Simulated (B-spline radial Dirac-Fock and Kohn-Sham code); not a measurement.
**Fm: eigenvalues, ΔSCF and the reference**

System: neutral fermium, configuration [Rn] 5f12 6d2 (not the ground configuration).

The density-functional columns are spherical, spin-unpolarised Dirac-Kohn-Sham results without Breit or QED terms: −ε is minus the orbital energy of the initial state and ΔSCF the difference of two total energies. The reference in the last column comes from ΔSCF Dirac-Fock with Breit, self-energy and vacuum polarisation, finite nucleus, configuration average. All numbers are from a B-spline atomic structure program, in eV; a selection of levels is shown. For the 1s level of heavy atoms much of the gap between ΔSCF and the reference is the Breit and QED part, -991.4 eV here; for other levels the error of the functional can be larger.

```csv
level,PBE −ε,PBE ΔSCF,Dirac-Fock
K,142137.2,143026.4,141921.9
L1,27425.8,27594.5,27586.9
L2,26565.9,26792.5,26643.6
L3,20719.7,20883.1,20868.8
M1,7101.0,7148.5,7217.2
M2,6698.0,6750.6,6787.6
M3,5321.8,5364.2,5417.6
M4,4686.3,4739.1,4757.0
M5,4421.9,4471.4,4496.7
N1,1892.2,1910.5,1961.0
N2,1703.9,1722.5,1761.6
N3,1330.3,1346.1,1386.7
N4,1032.6,1048.8,1073.9
N5,966.3,981.8,1007.3
O1,433.6,441.2,459.5
O2,355.7,363.0,375.9
O3,259.0,265.5,280.6
O4,144.7,150.7,156.6
O5,130.4,136.3,142.3
"O6,7",5.06,9.63,6.30
P1,59.59,63.86,66.26
P2,36.51,40.51,39.77
P3,21.99,25.56,24.71
"P4,5",0.96,3.11,2.10
```

Values without a named source are computed, but for edge energies of neutral atoms, which are taken from tables.
